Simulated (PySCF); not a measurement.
## Distorted geometries of [Ra(NH3)3]2+

[Ra(NH3)3]2+ (singlet). PySCF 2.14.0, RKS r2SCAN, Ra CRENBL with ECP78, N def2-SVP, H def2-SVP; non-relativistic Hamiltonian with scalar-relativistic core potentials where named; density fitting; no spin-orbit coupling. Relaxed geometry:

```xyz
13

Ra    0.0000    0.0000    0.0000
N     2.9319   -0.0003    0.0000
H     3.3736   -0.4642    0.8036
H     3.3736   -0.4642   -0.8036
H     3.3722    0.9282    0.0000
N    -1.4657    2.5392    0.0000
H    -1.2848    3.1537    0.8036
H    -1.2848    3.1537   -0.8036
H    -2.4900    2.4563    0.0000
N    -1.4662   -2.5390    0.0000
H    -2.0888   -2.6895    0.8036
H    -2.0888   -2.6895   -0.8036
H    -0.8823   -3.3845    0.0000
```

Order these distorted geometries by energy above the relaxed one, lowest first.
A.
```xyz
13

Ra   -0.0204   -0.0138   -0.0301
N     2.8529   -0.0170   -0.0099
H     3.3261   -0.4940    0.7003
H     3.2812   -0.4804   -0.8037
H     3.3880    0.9836   -0.1134
N    -1.3681    2.5422    0.0011
H    -1.1595    3.1551    0.8197
H    -1.2630    3.1699   -0.7663
H    -2.5020    2.4305    0.1731
N    -1.4573   -2.5174    0.0437
H    -2.1136   -2.6915    0.8157
H    -1.9875   -2.7290   -0.9008
H    -0.9768   -3.3383    0.0707
```
B.
```xyz
13

Ra    0.0554   -0.1375    0.0026
N     2.8605    0.1416   -0.0265
H     3.2535   -0.5976    0.8059
H     3.4059   -0.2784   -0.8128
H     3.2899    0.9690    0.1015
N    -1.4330    2.5799   -0.0521
H    -1.1816    3.0219    0.9105
H    -1.1691    3.0865   -0.7920
H    -2.3898    2.4168   -0.1398
N    -1.4097   -2.5210    0.0337
H    -2.2883   -2.5091    0.8397
H    -2.2574   -2.7500   -0.8421
H    -0.7362   -3.4221   -0.0286
```
C.
```xyz
13

Ra    0.1372   -0.0630    0.0241
N     2.8541    0.0741   -0.1409
H     3.5465   -0.3221    0.7671
H     3.5843   -0.3623   -1.1399
H     3.5284    1.0927    0.0271
N    -1.3767    2.8933    0.2764
H    -1.4162    3.1691    0.7789
H    -1.5939    2.8694   -0.7085
H    -2.3262    2.4425    0.0412
N    -1.4669   -2.6176   -0.0217
H    -1.9600   -2.8927    0.9782
H    -2.4242   -2.9165   -0.6093
H    -1.0864   -3.3671   -0.2727
```

A (0.95 eV), B (2.64 eV), C (19.80 eV).

Which forces (eV/Å) act in the one that lies 0.95 eV up?


```
Ra   0.00  0.06  0.02
N    0.50  3.95 -2.13
H    1.18 -0.77  2.24
H    0.00 -0.36 -0.85
H   -1.54 -2.86  0.71
N   -3.39 -0.88  2.60
H    0.10 -0.34 -0.45
H   -0.19  0.85 -1.19
H    3.41  0.47 -0.94
N   -2.87  2.26 -2.33
H   -0.49  0.27 -0.33
H    0.57  0.78  2.34
H    2.71 -3.44  0.30
```
Forces carry noise of the integration grid, about 0.01 to 0.03 eV/Å.

No frequency check is given that shows the relaxed geometry to be a minimum.

Cost: 4 timed runs behind this (inputs of 13 atoms) took 15 to 70 s of wall time each, on 2 threads of Arm Neoverse N1. The hosts were shared with other jobs, which can slow a run.
